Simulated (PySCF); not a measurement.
Ionisation energy of Np⁹¹⁺ by level of theory

Np⁹¹⁺ 1s2 (1S) → Np⁹²⁺ 1s1 (2S), as a difference of total energies. All numbers are calculated (PySCF 2.14, the spin-free X2C one-electron Hamiltonian (Gaussian nucleus), in an even-tempered Gaussian basis (16 s from 340 bohr⁻², ratio 2.2; 7 p from 520 bohr⁻², ratio 2.4; 4 d from 1500 bohr⁻², ratio 2.4; 3 f from 2300 bohr⁻², ratio 2.4; 3 g from 3500 bohr⁻², ratio 2.4)). Correlated levels: nothing frozen; virtual orbitals above 40 to 60 times the deepest correlated orbital energy dropped. The calculations carry no spin-orbit coupling.

```csv
method,ionisation energy (eV),difference from reference (eV)
UHF,133330.7,+419.7
MP2 (all electrons),133333.4,+422.4
SCS-MP2 (all electrons),133333.9,+422.9
CCSD (all electrons),133333.4,+422.4
```

Reference: 132911 ± 3 eV (theoretical estimate listed by NIST; NIST Atomic Spectra Database, ionization energies).

For this ion Breit and QED terms and the two-electron picture change, all absent here, outweigh the differences among the correlated methods.

With two correlated electrons CCSD is exact in that space.
